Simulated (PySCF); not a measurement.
Molecule: `[NH2][Ge@H]([F])[GeH2][SiH3]`, FGe2H8NSi.

Geometry:
```json
{"atom": "N1", "x (Å)": "2.718", "y (Å)": "-0.587", "z (Å)": "-0.191"}
{"atom": "Ge2", "x (Å)": "1.260", "y (Å)": "-0.016", "z (Å)": "0.722"}
{"atom": "F3", "x (Å)": "0.402", "y (Å)": "-1.377", "z (Å)": "1.457"}
{"atom": "Ge4", "x (Å)": "-0.411", "y (Å)": "0.930", "z (Å)": "-0.748"}
{"atom": "Si5", "x (Å)": "-2.479", "y (Å)": "-0.006", "z (Å)": "-0.028"}
{"atom": "H6", "x (Å)": "2.542", "y (Å)": "-1.122", "z (Å)": "-1.036"}
{"atom": "H7", "x (Å)": "3.456", "y (Å)": "-1.028", "z (Å)": "0.350"}
{"atom": "H8", "x (Å)": "1.742", "y (Å)": "0.815", "z (Å)": "1.922"}
{"atom": "H9", "x (Å)": "-0.088", "y (Å)": "0.536", "z (Å)": "-2.203"}
{"atom": "H10", "x (Å)": "-0.405", "y (Å)": "2.467", "z (Å)": "-0.649"}
{"atom": "H11", "x (Å)": "-3.626", "y (Å)": "0.629", "z (Å)": "-0.747"}
{"atom": "H12", "x (Å)": "-2.477", "y (Å)": "-1.471", "z (Å)": "-0.305"}
{"atom": "H13", "x (Å)": "-2.636", "y (Å)": "0.231", "z (Å)": "1.437"}
```

Geometry PBE0-D3(BJ)/def2-SVP throughout; GIAO in PySCF 2.14.0 with density-fitted response routines, gas phase, one conformer, non-relativistic; equivalent atoms averaged; functional PBE0.

Q: How do the absolute shieldings σ depend on the basis set? (a selection of nuclei; ppm; last column core-seconds on shared hosts with different chips, so compare them loosely)

A: 
```
basis set  functions     N1     Ge2     F3    Si5     H8     H9    H10  H11/H12/H13  H6/H7  core-s
   STO-3G         63  331.3  2004.0  525.0  608.8  29.86  30.95  31.03        31.04  33.94      11
    6-31G        101  228.2  1593.8  371.2  524.6  26.48  29.14  29.02        29.31  31.66      22
   6-31G*        126  223.6  1476.3  353.9  482.4  25.74  28.20  28.16        28.12  30.87      28
  cc-pVDZ        140  231.2  1491.7  353.6  504.0  25.62  27.75  27.70        27.60  30.17      34
 def2-SVP        150  229.7  1413.5  350.2  500.7  25.69  27.78  27.72        27.60  30.15      31
 pcSseg-1        180  222.1  1266.0  346.1  451.8  25.57  27.74  27.68        27.49  29.87      24
def2-TZVP        243  223.1  1309.9  344.5  433.3  25.46  27.74  27.66        27.46  30.40      72
```

Q: Which nucleus among those listed moves most, in ppm?

A: Ge2 (germanium bonded to F, Ge, N, H): from 1266.0 ppm with pcSseg-1 to 2004.0 ppm with STO-3G. The smallest spread is 3.22 ppm, at H9.

Q: Taking the largest basis, def2-TZVP (243 functions), as the yardstick, rank the others by their worst heavy-atom deviation.

A: pcSseg-1 43.9 ppm (180 functions), def2-SVP 103.6 ppm (150 functions), 6-31G* 166.3 ppm (126 functions), cc-pVDZ 181.8 ppm (140 functions), 6-31G 283.9 ppm (101 functions), STO-3G 694.0 ppm (63 functions).

Relativistic effects, spin–orbit coupling among them, are left out; they matter for Ge and for the light atoms bonded to it.

A small basis that lands close on one nucleus may do so by chance; judge by the trend and by all nuclei.
